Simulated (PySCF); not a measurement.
PySCF input (CCSD(T)/cc-pVDZ):

```python
from pyscf import gto, scf, mp, cc as ccmod

mol = gto.M(
    atom='''
    Si   -0.01747651    0.01787335    0.74815160
    Cl    1.14481131    1.35055980   -0.31392892
    Cl   -1.13041889   -1.36527904   -0.30219592
    ''',
    basis='cc-pvdz',
    charge=0,
    spin=2,
    verbose=4,
)

mf = scf.UHF(mol)
mf.conv_tol = 1e-10
mf.max_cycle = 100
mf.kernel()
mo, _, stable, _ = mf.stability(return_status=True)
if not stable:
    mf.kernel(mf.make_rdm1(mo, mf.mo_occ))
mp2 = mp.MP2(mf, frozen=15).run()
cc = ccmod.CCSD(mf, frozen=15)
cc.max_cycle = 100
cc.kernel()
et = cc.ccsd_t()
print(f'E(CCSD(T)) = {cc.e_tot + et:.9f}')
```

Output:

```
PySCF version 2.14.0

[INPUT] verbose = 4
[INPUT] num. atoms = 3
[INPUT] num. electrons = 48
[INPUT] charge = 0
[INPUT] spin (= nelec alpha-beta = 2S) = 2
[INPUT] symmetry False subgroup None
[INPUT] Mole.unit = angstrom
[INPUT] Symbol           X                Y                Z      unit          X                Y                Z       unit  Magmom
[INPUT]  1 Si    -0.017476510000   0.017873350000   0.748151600000 AA   -0.033025817513   0.033775736428   1.413801623655 Bohr   0.0
[INPUT]  2 Cl     1.144811310000   1.350559800000  -0.313928920000 AA    2.163379840205   2.552188136847  -0.593239681380 Bohr   0.0
[INPUT]  3 Cl    -1.130418890000  -1.365279040000  -0.302195920000 AA   -2.136182108135  -2.580003469209  -0.571067524761 Bohr   0.0

nuclear repulsion = 165.277312752324
number of shells = 15
number of NR pGTOs = 123
number of NR cGTOs = 54
basis = cc-pvdz
ecp = {}

******** <class 'pyscf.scf.uhf.UHF'> ********
method = UHF
initial guess = minao
damping factor = 0
level_shift factor = 0
DIIS = <class 'pyscf.scf.diis.CDIIS'>
diis_start_cycle = 1
diis_space = 8
diis_damp = 0
SCF conv_tol = 1e-10
SCF conv_tol_grad = None
SCF max_cycles = 100
direct_scf = True
direct_scf_tol = 1e-13
number electrons alpha = 25  beta = 23
Set gradient conv threshold to 1e-05
init E= -1208.12918964229
  alpha nocc = 25  HOMO = -0.0278530785857776  LUMO = 0.0807191328705612
  beta  nocc = 23  HOMO = -0.449255042694899  LUMO = -0.231066613776519

WARN: HOMO -0.0278530785857776 >= LUMO -0.231066613776519

cycle= 1 E= -1207.88647007006  delta_E= 0.243  |g|= 0.25  |ddm|= 1.33
  alpha nocc = 25  HOMO = -0.32220379339654  LUMO = 0.11526087407853
  beta  nocc = 23  HOMO = -0.470372191615627  LUMO = -0.0969044068929008
  HOMO = -0.322203793397  LUMO = -0.0969044068929  gap/eV = 6.13071
cycle= 2 E= -1207.93615968269  delta_E= -0.0497  |g|= 0.114  |ddm|= 0.485
  alpha nocc = 25  HOMO = -0.291387276870938  LUMO = 0.148880015106497
  beta  nocc = 23  HOMO = -0.477832789933698  LUMO = -0.0406014228219751
  HOMO = -0.291387276871  LUMO = -0.040601422822  gap/eV = 6.82423
cycle= 3 E= -1207.94691833209  delta_E= -0.0108  |g|= 0.0345  |ddm|= 0.119
  alpha nocc = 25  HOMO = -0.299845658008468  LUMO = 0.1541189010401
  beta  nocc = 23  HOMO = -0.472487252448491  LUMO = -0.0200201981287074
  HOMO = -0.299845658008  LUMO = -0.0200201981287  gap/eV = 7.61444
cycle= 4 E= -1207.94936933195  delta_E= -0.00245  |g|= 0.0101  |ddm|= 0.101
  alpha nocc = 25  HOMO = -0.302887687762692  LUMO = 0.151883796591043
  beta  nocc = 23  HOMO = -0.474551420077508  LUMO = -0.0202558225691778
  HOMO = -0.302887687763  LUMO = -0.0202558225692  gap/eV = 7.69080
cycle= 5 E= -1207.94963723417  delta_E= -0.000268  |g|= 0.00526  |ddm|= 0.0282
  alpha nocc = 25  HOMO = -0.303072164678788  LUMO = 0.152320925139385
  beta  nocc = 23  HOMO = -0.473727882715067  LUMO = -0.0191607260821502
  HOMO = -0.303072164679  LUMO = -0.0191607260822  gap/eV = 7.72562
cycle= 6 E= -1207.9497197369  delta_E= -8.25e-05  |g|= 0.00232  |ddm|= 0.0161
  alpha nocc = 25  HOMO = -0.303309471066335  LUMO = 0.152282182037379
  beta  nocc = 23  HOMO = -0.474043756934837  LUMO = -0.0187035091780825
  HOMO = -0.303309471066  LUMO = -0.0187035091781  gap/eV = 7.74452
cycle= 7 E= -1207.94973734941  delta_E= -1.76e-05  |g|= 0.000597  |ddm|= 0.00932
  alpha nocc = 25  HOMO = -0.303315227758338  LUMO = 0.152362401799556
  beta  nocc = 23  HOMO = -0.474024023892918  LUMO = -0.0187703663729384
  HOMO = -0.303315227758  LUMO = -0.0187703663729  gap/eV = 7.74286
cycle= 8 E= -1207.9497382142  delta_E= -8.65e-07  |g|= 0.000154  |ddm|= 0.00195
  alpha nocc = 25  HOMO = -0.303341180796565  LUMO = 0.152361970192744
  beta  nocc = 23  HOMO = -0.474050099253811  LUMO = -0.0187913434982794
  HOMO = -0.303341180797  LUMO = -0.0187913434983  gap/eV = 7.74300
cycle= 9 E= -1207.94973826023  delta_E= -4.6e-08  |g|= 3.74e-05  |ddm|= 0.000418
  alpha nocc = 25  HOMO = -0.303344045962622  LUMO = 0.152367919235699
  beta  nocc = 23  HOMO = -0.474047851268913  LUMO = -0.0187924944875497
  HOMO = -0.303344045963  LUMO = -0.0187924944875  gap/eV = 7.74304
cycle= 10 E= -1207.94973826228  delta_E= -2.05e-09  |g|= 1.02e-05  |ddm|= 7.72e-05
  alpha nocc = 25  HOMO = -0.303342719921084  LUMO = 0.152369053820228
  beta  nocc = 23  HOMO = -0.474045953608112  LUMO = -0.0187894129532253
  HOMO = -0.303342719921  LUMO = -0.0187894129532  gap/eV = 7.74309
cycle= 11 E= -1207.94973826244  delta_E= -1.68e-10  |g|= 2.85e-06  |ddm|= 2.27e-05
  alpha nocc = 25  HOMO = -0.303343089343702  LUMO = 0.152368742118009
  beta  nocc = 23  HOMO = -0.474045375333444  LUMO = -0.0187896250444577
  HOMO = -0.303343089344  LUMO = -0.0187896250445  gap/eV = 7.74309
cycle= 12 E= -1207.94973826246  delta_E= -1.55e-11  |g|= 9.76e-07  |ddm|= 7.23e-06
  alpha nocc = 25  HOMO = -0.303342850975789  LUMO = 0.152368829883695
  beta  nocc = 23  HOMO = -0.474045351300173  LUMO = -0.0187895712912793
  HOMO = -0.303342850976  LUMO = -0.0187895712913  gap/eV = 7.74309
Extra cycle  E= -1207.94973826246  delta_E=    0  |g|= 5.08e-07  |ddm|= 1.45e-06
converged SCF energy = -1207.94973826246  <S^2> = 2.0062241  2S+1 = 3.0041465
uhf_internal: lowest eigs of H = [0.24229179 0.30274802 0.38614452]
<class 'pyscf.scf.uhf.UHF'> wavefunction is stable in the internal stability analysis

******** <class 'pyscf.mp.ump2.UMP2'> ********
nocc = (np.int64(10), np.int64(8)), nmo = (39, 39)
frozen orbitals 15
E(UMP2) = -1208.2721439078  E_corr = -0.322405645342136
E(SCS-UMP2) = -1208.25802257689  E_corr = -0.308284314434433
E_corr(same-spin) = -0.0906951461263037
E_corr(oppo-spin) = -0.231710499215832

******** <class 'pyscf.cc.uccsd.UCCSD'> ********
CC2 = 0
CCSD nocc = (np.int64(10), np.int64(8)), nmo = (39, 39)
frozen orbitals 15
max_cycle = 100
direct = 0
conv_tol = 1e-07
conv_tol_normt = 1e-06
diis_space = 6
diis_start_cycle = 0
diis_start_energy_diff = 1e+09
Init t2, MP2 energy = -0.32240565233197
Init E_corr(UCCSD) = -0.322405652332247
cycle = 1  E_corr(UCCSD) = -0.343554367691259  dE = -0.0211487154  norm(t1,t2) = 0.0686401
cycle = 2  E_corr(UCCSD) = -0.349762603023332  dE = -0.00620823533  norm(t1,t2) = 0.0243292
cycle = 3  E_corr(UCCSD) = -0.351921886323109  dE = -0.0021592833  norm(t1,t2) = 0.014702
cycle = 4  E_corr(UCCSD) = -0.352944838336096  dE = -0.00102295201  norm(t1,t2) = 0.00586745
cycle = 5  E_corr(UCCSD) = -0.352744309049683  dE = 0.000200529286  norm(t1,t2) = 0.00283149
cycle = 6  E_corr(UCCSD) = -0.352782527502792  dE = -3.82184531e-05  norm(t1,t2) = 0.000875529
cycle = 7  E_corr(UCCSD) = -0.352801812230814  dE = -1.9284728e-05  norm(t1,t2) = 0.000402474
cycle = 8  E_corr(UCCSD) = -0.352799948861218  dE = 1.8633696e-06  norm(t1,t2) = 0.000143549
cycle = 9  E_corr(UCCSD) = -0.352797015720388  dE = 2.93314083e-06  norm(t1,t2) = 6.95311e-05
cycle = 10  E_corr(UCCSD) = -0.35279618939953  dE = 8.26320859e-07  norm(t1,t2) = 1.7255e-05
cycle = 11  E_corr(UCCSD) = -0.352796128166194  dE = 6.1233336e-08  norm(t1,t2) = 6.89754e-06
cycle = 12  E_corr(UCCSD) = -0.352796021581936  dE = 1.06584257e-07  norm(t1,t2) = 3.06142e-06
cycle = 13  E_corr(UCCSD) = -0.3527960062115  dE = 1.53704361e-08  norm(t1,t2) = 1.50438e-06
cycle = 14  E_corr(UCCSD) = -0.352795968123474  dE = 3.80880267e-08  norm(t1,t2) = 7.4232e-07
UCCSD converged
E(UCCSD) = -1208.302534230583  E_corr = -0.3527959681234736
UCCSD(T) correction = -0.00869272082581604
E(CCSD(T)) = -1208.311226951
```

This is an excited triplet: at this geometry the singlet lies 2.12 eV lower at RI-MP2/CBS(aug-cc-pV(T+d)Z,aug-cc-pV(Q+d)Z)+[CCSD(T)-MP2]/aug-cc-pV(T+d)Z.
